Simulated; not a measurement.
Molecular dynamics of C₂H₉AlOSi

Input file:

```yaml
crystal:
  periodic: [false, false, false]
  atoms:
    - { symbol: C, position_ang: [-1.631157, 0.292424, -1.041453] }
    - { symbol: C, position_ang: [-1.08007, -0.757217, -0.051401] }
    - { symbol: O, position_ang: [0.201626, -1.427169, -0.70928] }
    - { symbol: Al, position_ang: [0.514037, -0.604008, 1.000144] }
    - { symbol: Si, position_ang: [1.841736, 1.25995, 0.806499] }
    - { symbol: H, position_ang: [-0.866183, 1.051069, -1.295996] }
    - { symbol: H, position_ang: [-2.48062, 0.818163, -0.561957] }
    - { symbol: H, position_ang: [-2.002056, -0.15524, -1.986519] }
    - { symbol: H, position_ang: [-1.832214, -1.563016, 0.106832] }
    - { symbol: H, position_ang: [0.045571, -2.435806, -0.544249] }
    - { symbol: H, position_ang: [0.731572, -1.712682, 2.006457] }
    - { symbol: H, position_ang: [1.528869, 2.10621, -0.339712] }
    - { symbol: H, position_ang: [3.262568, 0.95465, 0.675321] }
    - { symbol: H, position_ang: [1.753321, 2.143371, 1.964015] }
magnetization:
  spin_polarized: true
basis:
  gaussian: { orbitals: STO-3G }
hamiltonian:
  xc: pbe
md:
  timestep: 0.5
  n_steps: 150
  ensemble: nve
  temperature: 1500.0
  initial_velocities: maxwell_boltzmann
  seed: 689520
```

Command:

```bash
$ dft run input.yaml --threads 1 --pin off --max-ram 2048MiB --backend cpu --events-out ev --progress --plain --runs-dir out
```

It starts from a relaxed structure.

Output, in part (one step line in 2, the closing report, with atoms numbered from 0):

```
md step     0: t =     0.00 fs  T =  1500.0 K  F+E_penalty+E_count = -18503.89213274 eV  E_kin = 2.326680 eV  conserved = -18501.56545276 eV  (24 SCF iters)
md step     2: t =     1.00 fs  T =  1418.1 K  F+E_penalty+E_count = -18503.76338197 eV  E_kin = 2.199638 eV  conserved = -18501.56374395 eV  (27 SCF iters)
md step     4: t =     2.00 fs  T =  1232.5 K  F+E_penalty+E_count = -18503.47256479 eV  E_kin = 1.911780 eV  conserved = -18501.56078497 eV  (27 SCF iters)
md step     6: t =     3.00 fs  T =  1051.5 K  F+E_penalty+E_count = -18503.19072043 eV  E_kin = 1.631040 eV  conserved = -18501.55968049 eV  (27 SCF iters)
md step     8: t =     4.00 fs  T =   922.9 K  F+E_penalty+E_count = -18502.99179870 eV  E_kin = 1.431488 eV  conserved = -18501.56031028 eV  (27 SCF iters)
md step    10: t =     5.00 fs  T =   829.6 K  F+E_penalty+E_count = -18502.84761168 eV  E_kin = 1.286744 eV  conserved = -18501.56086784 eV  (27 SCF iters)
md step    12: t =     6.00 fs  T =   751.1 K  F+E_penalty+E_count = -18502.72581257 eV  E_kin = 1.165084 eV  conserved = -18501.56072863 eV  (27 SCF iters)
md step    14: t =     7.00 fs  T =   690.9 K  F+E_penalty+E_count = -18502.63217923 eV  E_kin = 1.071728 eV  conserved = -18501.56045105 eV  (27 SCF iters)
md step    16: t =     8.00 fs  T =   659.1 K  F+E_penalty+E_count = -18502.58294113 eV  E_kin = 1.022398 eV  conserved = -18501.56054277 eV  (27 SCF iters)
md step    18: t =     9.00 fs  T =   655.4 K  F+E_penalty+E_count = -18502.57715866 eV  E_kin = 1.016584 eV  conserved = -18501.56057497 eV  (27 SCF iters)
md step    20: t =    10.00 fs  T =   680.0 K  F+E_penalty+E_count = -18502.61510064 eV  E_kin = 1.054772 eV  conserved = -18501.56032899 eV  (27 SCF iters)
md step    22: t =    11.00 fs  T =   739.0 K  F+E_penalty+E_count = -18502.70681631 eV  E_kin = 1.146278 eV  conserved = -18501.56053880 eV  (27 SCF iters)
md step    24: t =    12.00 fs  T =   819.6 K  F+E_penalty+E_count = -18502.83310283 eV  E_kin = 1.271369 eV  conserved = -18501.56173415 eV  (27 SCF iters)
md step    26: t =    13.00 fs  T =   873.9 K  F+E_penalty+E_count = -18502.91866702 eV  E_kin = 1.355448 eV  conserved = -18501.56321902 eV  (27 SCF iters)
md step    28: t =    14.00 fs  T =   847.2 K  F+E_penalty+E_count = -18502.87737833 eV  E_kin = 1.314118 eV  conserved = -18501.56326081 eV  (27 SCF iters)
md step    30: t =    15.00 fs  T =   740.0 K  F+E_penalty+E_count = -18502.70912252 eV  E_kin = 1.147795 eV  conserved = -18501.56132714 eV  (27 SCF iters)
md step    32: t =    16.00 fs  T =   624.5 K  F+E_penalty+E_count = -18502.52775888 eV  E_kin = 0.968679 eV  conserved = -18501.55907995 eV  (26 SCF iters)
md step    34: t =    17.00 fs  T =   584.2 K  F+E_penalty+E_count = -18502.46486287 eV  E_kin = 0.906202 eV  conserved = -18501.55866101 eV  (26 SCF iters)
md step    36: t =    18.00 fs  T =   635.9 K  F+E_penalty+E_count = -18502.54662293 eV  E_kin = 0.986344 eV  conserved = -18501.56027920 eV  (26 SCF iters)
md step    38: t =    19.00 fs  T =   720.8 K  F+E_penalty+E_count = -18502.68027154 eV  E_kin = 1.118092 eV  conserved = -18501.56217959 eV  (26 SCF iters)
md step    40: t =    20.00 fs  T =   768.3 K  F+E_penalty+E_count = -18502.75445209 eV  E_kin = 1.191741 eV  conserved = -18501.56271066 eV  (27 SCF iters)
md step    42: t =    21.00 fs  T =   758.8 K  F+E_penalty+E_count = -18502.73855208 eV  E_kin = 1.176920 eV  conserved = -18501.56163247 eV  (27 SCF iters)
md step    44: t =    22.00 fs  T =   731.4 K  F+E_penalty+E_count = -18502.69493173 eV  E_kin = 1.134548 eV  conserved = -18501.56038337 eV  (27 SCF iters)
md step    46: t =    23.00 fs  T =   732.3 K  F+E_penalty+E_count = -18502.69617128 eV  E_kin = 1.135848 eV  conserved = -18501.56032282 eV  (27 SCF iters)
md step    48: t =    24.00 fs  T =   766.1 K  F+E_penalty+E_count = -18502.74935998 eV  E_kin = 1.188344 eV  conserved = -18501.56101626 eV  (27 SCF iters)
md step    50: t =    25.00 fs  T =   809.7 K  F+E_penalty+E_count = -18502.81739647 eV  E_kin = 1.255972 eV  conserved = -18501.56142409 eV  (27 SCF iters)
md step    52: t =    26.00 fs  T =   847.2 K  F+E_penalty+E_count = -18502.87560750 eV  E_kin = 1.314091 eV  conserved = -18501.56151661 eV  (27 SCF iters)
md step    54: t =    27.00 fs  T =   873.7 K  F+E_penalty+E_count = -18502.91683210 eV  E_kin = 1.355224 eV  conserved = -18501.56160846 eV  (27 SCF iters)
md step    56: t =    28.00 fs  T =   886.2 K  F+E_penalty+E_count = -18502.93607603 eV  E_kin = 1.374632 eV  conserved = -18501.56144404 eV  (27 SCF iters)
md step    58: t =    29.00 fs  T =   890.2 K  F+E_penalty+E_count = -18502.94182789 eV  E_kin = 1.380809 eV  conserved = -18501.56101844 eV  (26 SCF iters)
md step    60: t =    30.00 fs  T =   901.8 K  F+E_penalty+E_count = -18502.95940074 eV  E_kin = 1.398874 eV  conserved = -18501.56052685 eV  (28 SCF iters)
md step    62: t =    31.00 fs  T =   940.7 K  F+E_penalty+E_count = -18503.01944838 eV  E_kin = 1.459068 eV  conserved = -18501.56038002 eV  (28 SCF iters)
md step    64: t =    32.00 fs  T =  1008.3 K  F+E_penalty+E_count = -18503.12558458 eV  E_kin = 1.563933 eV  conserved = -18501.56165174 eV  (28 SCF iters)
md step    66: t =    33.00 fs  T =  1055.2 K  F+E_penalty+E_count = -18503.20046871 eV  E_kin = 1.636816 eV  conserved = -18501.56365294 eV  (28 SCF iters)
md step    68: t =    34.00 fs  T =  1011.1 K  F+E_penalty+E_count = -18503.13215408 eV  E_kin = 1.568295 eV  conserved = -18501.56385898 eV  (28 SCF iters)
md step    70: t =    35.00 fs  T =   870.4 K  F+E_penalty+E_count = -18502.91186853 eV  E_kin = 1.350131 eV  conserved = -18501.56173800 eV  (27 SCF iters)
md step    72: t =    36.00 fs  T =   713.0 K  F+E_penalty+E_count = -18502.66520379 eV  E_kin = 1.105939 eV  conserved = -18501.55926495 eV  (27 SCF iters)
md step    74: t =    37.00 fs  T =   631.8 K  F+E_penalty+E_count = -18502.53865724 eV  E_kin = 0.980057 eV  conserved = -18501.55860045 eV  (27 SCF iters)
md step    76: t =    38.00 fs  T =   652.2 K  F+E_penalty+E_count = -18502.57181176 eV  E_kin = 1.011671 eV  conserved = -18501.56014118 eV  (27 SCF iters)
md step    78: t =    39.00 fs  T =   717.4 K  F+E_penalty+E_count = -18502.67484679 eV  E_kin = 1.112723 eV  conserved = -18501.56212422 eV  (28 SCF iters)
md step    80: t =    40.00 fs  T =   754.0 K  F+E_penalty+E_count = -18502.73195447 eV  E_kin = 1.169590 eV  conserved = -18501.56236492 eV  (27 SCF iters)
md step    82: t =    41.00 fs  T =   751.4 K  F+E_penalty+E_count = -18502.72637039 eV  E_kin = 1.165492 eV  conserved = -18501.56087870 eV  (27 SCF iters)
md step    84: t =    42.00 fs  T =   757.6 K  F+E_penalty+E_count = -18502.73539164 eV  E_kin = 1.175063 eV  conserved = -18501.56032894 eV  (27 SCF iters)
md step    86: t =    43.00 fs  T =   791.9 K  F+E_penalty+E_count = -18502.78977959 eV  E_kin = 1.228330 eV  conserved = -18501.56144987 eV  (27 SCF iters)
md step    88: t =    44.00 fs  T =   819.3 K  F+E_penalty+E_count = -18502.83300899 eV  E_kin = 1.270888 eV  conserved = -18501.56212112 eV  (27 SCF iters)
md step    90: t =    45.00 fs  T =   814.6 K  F+E_penalty+E_count = -18502.82548188 eV  E_kin = 1.263581 eV  conserved = -18501.56190112 eV  (27 SCF iters)
md step    92: t =    46.00 fs  T =   783.4 K  F+E_penalty+E_count = -18502.77678629 eV  E_kin = 1.215164 eV  conserved = -18501.56162228 eV  (27 SCF iters)
md step    94: t =    47.00 fs  T =   738.0 K  F+E_penalty+E_count = -18502.70606933 eV  E_kin = 1.144710 eV  conserved = -18501.56135971 eV  (27 SCF iters)
md step    96: t =    48.00 fs  T =   691.2 K  F+E_penalty+E_count = -18502.63314285 eV  E_kin = 1.072202 eV  conserved = -18501.56094105 eV  (25 SCF iters)
md step    98: t =    49.00 fs  T =   660.0 K  F+E_penalty+E_count = -18502.58440503 eV  E_kin = 1.023797 eV  conserved = -18501.56060842 eV  (27 SCF iters)
md step   100: t =    50.00 fs  T =   657.3 K  F+E_penalty+E_count = -18502.58010140 eV  E_kin = 1.019569 eV  conserved = -18501.56053245 eV  (27 SCF iters)
md step   102: t =    51.00 fs  T =   687.6 K  F+E_penalty+E_count = -18502.62696820 eV  E_kin = 1.066523 eV  conserved = -18501.56044540 eV  (27 SCF iters)
md step   104: t =    52.00 fs  T =   751.0 K  F+E_penalty+E_count = -18502.72580284 eV  E_kin = 1.164824 eV  conserved = -18501.56097904 eV  (27 SCF iters)
md step   106: t =    53.00 fs  T =   823.7 K  F+E_penalty+E_count = -18502.83986752 eV  E_kin = 1.277665 eV  conserved = -18501.56220299 eV  (27 SCF iters)
md step   108: t =    54.00 fs  T =   862.2 K  F+E_penalty+E_count = -18502.89976315 eV  E_kin = 1.337304 eV  conserved = -18501.56245879 eV  (27 SCF iters)
md step   110: t =    55.00 fs  T =   854.2 K  F+E_penalty+E_count = -18502.88681880 eV  E_kin = 1.325041 eV  conserved = -18501.56177754 eV  (27 SCF iters)
md step   112: t =    56.00 fs  T =   824.0 K  F+E_penalty+E_count = -18502.83924053 eV  E_kin = 1.278156 eV  conserved = -18501.56108488 eV  (27 SCF iters)
md step   114: t =    57.00 fs  T =   800.7 K  F+E_penalty+E_count = -18502.80253768 eV  E_kin = 1.241921 eV  conserved = -18501.56061671 eV  (27 SCF iters)
md step   116: t =    58.00 fs  T =   802.6 K  F+E_penalty+E_count = -18502.80574769 eV  E_kin = 1.244984 eV  conserved = -18501.56076410 eV  (28 SCF iters)
md step   118: t =    59.00 fs  T =   822.0 K  F+E_penalty+E_count = -18502.83676046 eV  E_kin = 1.274949 eV  conserved = -18501.56181121 eV  (27 SCF iters)
md step   120: t =    60.00 fs  T =   819.8 K  F+E_penalty+E_count = -18502.83416146 eV  E_kin = 1.271538 eV  conserved = -18501.56262394 eV  (27 SCF iters)
md step   122: t =    61.00 fs  T =   771.4 K  F+E_penalty+E_count = -18502.75788809 eV  E_kin = 1.196485 eV  conserved = -18501.56140356 eV  (27 SCF iters)
md step   124: t =    62.00 fs  T =   722.6 K  F+E_penalty+E_count = -18502.68022041 eV  E_kin = 1.120832 eV  conserved = -18501.55938792 eV  (29 SCF iters)
md step   126: t =    63.00 fs  T =   739.6 K  F+E_penalty+E_count = -18502.70737873 eV  E_kin = 1.147244 eV  conserved = -18501.56013470 eV  (29 SCF iters)
md step   128: t =    64.00 fs  T =   795.4 K  F+E_penalty+E_count = -18502.79663407 eV  E_kin = 1.233837 eV  conserved = -18501.56279682 eV  (28 SCF iters)
md step   130: t =    65.00 fs  T =   797.3 K  F+E_penalty+E_count = -18502.80047817 eV  E_kin = 1.236734 eV  conserved = -18501.56374452 eV  (29 SCF iters)
md step   132: t =    66.00 fs  T =   711.4 K  F+E_penalty+E_count = -18502.66553814 eV  E_kin = 1.103502 eV  conserved = -18501.56203568 eV  (29 SCF iters)
md step   134: t =    67.00 fs  T =   602.0 K  F+E_penalty+E_count = -18502.49326694 eV  E_kin = 0.933703 eV  conserved = -18501.55956371 eV  (28 SCF iters)
md step   136: t =    68.00 fs  T =   560.9 K  F+E_penalty+E_count = -18502.42895786 eV  E_kin = 0.870034 eV  conserved = -18501.55892425 eV  (29 SCF iters)
md step   138: t =    69.00 fs  T =   612.6 K  F+E_penalty+E_count = -18502.51090252 eV  E_kin = 0.950251 eV  conserved = -18501.56065197 eV  (29 SCF iters)
md step   140: t =    70.00 fs  T =   694.6 K  F+E_penalty+E_count = -18502.64008829 eV  E_kin = 1.077426 eV  conserved = -18501.56266278 eV  (28 SCF iters)
md step   142: t =    71.00 fs  T =   733.7 K  F+E_penalty+E_count = -18502.70074637 eV  E_kin = 1.138121 eV  conserved = -18501.56262564 eV  (27 SCF iters)
md step   144: t =    72.00 fs  T =   730.9 K  F+E_penalty+E_count = -18502.69452403 eV  E_kin = 1.133741 eV  conserved = -18501.56078254 eV  (28 SCF iters)
md step   146: t =    73.00 fs  T =   748.9 K  F+E_penalty+E_count = -18502.72186920 eV  E_kin = 1.161708 eV  conserved = -18501.56016108 eV  (27 SCF iters)
md step   148: t =    74.00 fs  T =   811.3 K  F+E_penalty+E_count = -18502.81986502 eV  E_kin = 1.258358 eV  conserved = -18501.56150724 eV  (27 SCF iters)
md step   150: t =    75.00 fs  T =   873.8 K  F+E_penalty+E_count = -18502.91804034 eV  E_kin = 1.355430 eV  conserved = -18501.56261067 eV  (25 SCF iters)
Total energy: -18502.91806886 eV, -679.9696973023 hartree
Atom 0 at    -2.068592     0.004563    -1.296184 Å, force     1.197248    -2.632581     2.797687 eV/Å
Atom 1 at    -1.117634    -0.664011    -0.140290 Å, force    -0.718920    -0.446647     0.482231 eV/Å
Atom 2 at     0.150862    -1.435642    -0.632229 Å, force     0.980232    -0.004496    -0.427519 eV/Å
Atom 3 at     0.491634    -0.419683     0.974497 Å, force    -0.491119     0.331781    -1.309181 eV/Å
Atom 4 at     2.095809     1.227451     0.907276 Å, force     0.812684    -0.963203     3.168136 eV/Å
Atom 5 at    -2.938690     0.201446    -0.644138 Å, force    -0.432217     0.499293    -0.591336 eV/Å
Atom 6 at    -2.337445    -0.756039    -2.063393 Å, force     0.058454     0.384607     0.002330 eV/Å
Atom 7 at    -1.645325     0.901051    -1.707699 Å, force     0.364108     1.067355    -0.647255 eV/Å
Atom 8 at    -1.735242    -1.470846     0.358133 Å, force    -0.112485     0.438341    -0.472302 eV/Å
Atom 9 at     0.097619    -2.434170    -0.330173 Å, force    -0.590522     0.472383    -0.222510 eV/Å
Atom 10 at     0.707950    -1.527318     1.974213 Å, force    -0.241734     0.016800     0.239292 eV/Å
Atom 11 at     1.898249     2.637613     0.833881 Å, force    -0.585650     0.768783     0.060199 eV/Å
Atom 12 at     3.219457     1.079332     0.087057 Å, force     1.011539    -0.485399    -1.420654 eV/Å
Atom 13 at     2.860578     1.001165     2.266448 Å, force    -1.251620     0.552984    -1.659121 eV/Å
Dipole moment:    -0.492234    -0.449706    -0.178230 e Å
```

The run went to its last step. The conserved energy stayed within 0.5 meV per atom of its start (net change 0.2 meV per atom), so the integration is sound. Over the second half the temperature averaged 0.50 of the 1500 K drawn at the start: a run that starts near a minimum puts about half its kinetic energy into the potential. A run of 0.075 ps of so small a system gives no equilibrium averages. Limits of this set-up: minimal basis.

The same pairs are bonded in the first frame and the last. Pairs count as bonded within 1.25 times the sum of covalent radii (0.12 Å more for H–H).

Last frame:

```xyz
14
Properties=species:S:1:pos:R:3
C -2.069 0.005 -1.296
C -1.118 -0.664 -0.140
O 0.151 -1.436 -0.632
Al 0.492 -0.420 0.975
Si 2.096 1.228 0.907
H -2.939 0.201 -0.644
H -2.337 -0.756 -2.063
H -1.645 0.901 -1.708
H -1.735 -1.471 0.358
H 0.098 -2.434 -0.330
H 0.708 -1.527 1.974
H 1.898 2.638 0.834
H 3.220 1.079 0.087
H 2.861 1.001 2.266
```

Run time: 17 min on 1 thread of Arm Neoverse N1, with other jobs on the host, peak memory 0.12 GiB.
